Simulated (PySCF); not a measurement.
Isomers of C3H6Si. Gas-phase values, no solvent. One relaxed conformer stands for each flexible species; it need not be the lowest. Strings in code marks are SMILES.

Quantity: electronic energy of isomers of C3H6Si relative to `C1=C[SiH2]C1`, in kcal/mol.

Case: `CC#C[SiH3]`. Geometry of `CC#C[SiH3]` (neutral, multiplicity 1, Å):

```xyz
10

C     -1.4420     1.3879    -0.9405
C     -0.5096     0.4905    -0.2850
C      0.2752    -0.2649     0.2666
Si     1.4439    -1.3897     1.0881
H     -2.4393     1.3271    -0.4787
H     -1.5476     1.1374    -2.0070
H     -1.1004     2.4319    -0.8707
H      2.5526    -1.7491     0.1529
H      2.0252    -0.7311     2.2970
H      0.7419    -2.6400     1.5090
```

Problem. What electronic energy of isomers of C3H6Si relative to `C1=C[SiH2]C1` does PBE-D3(BJ)/def2-TZVP (PySCF) give?

Solution. 8.79 kcal/mol.
